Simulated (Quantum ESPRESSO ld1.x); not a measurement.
Problem. Valence configurations of Np II (all share [Rn]). All-electron calculation, Dirac Kohn-Sham, relativistic LDA (MacDonald-Vosko exchange, VWN5 correlation), spin-unpolarised, spherical densities, point nucleus; open shells are shared between the two j in proportion to 2j + 1. Program: ld1.x of Quantum ESPRESSO 7.5. Order these by energy: 5f4 7s2; 5f4 6d1 7s1; 5f4 7s1 7p1; 5f3 6d1 7s2; 5f5 7s1; 5f4 6d2; 5f4 6d1 7s0.5 7p0.5; 5f5 6d1; 5f4.5 6d1 7s0.5; 5f4.5 6d0.5 7s1.

Solution. From the lowest, in eV above it: 5f5 7s1 0.000; 5f4 7s2 0.027; 5f4.5 6d0.5 7s1 0.471; 5f4.5 6d1 7s0.5 1.369; 5f4 6d1 7s1 1.444; 5f5 6d1 2.011; 5f4 6d2 3.093; 5f4 6d1 7s0.5 7p0.5 3.486; 5f3 6d1 7s2 4.150; 5f4 7s1 7p1 4.355. NIST lists [Rn] 5f4 6d1 7s1 as the ground configuration; this level of theory puts 5f5 7s1 lower, by 1.444 eV. The energies are those of spherical spin-averaged densities, not of single terms.

Run times: 10 timed runs behind this needed 1.3 to 2.9 s of wall time each (median 2.2 s), on one thread (processor not recorded).
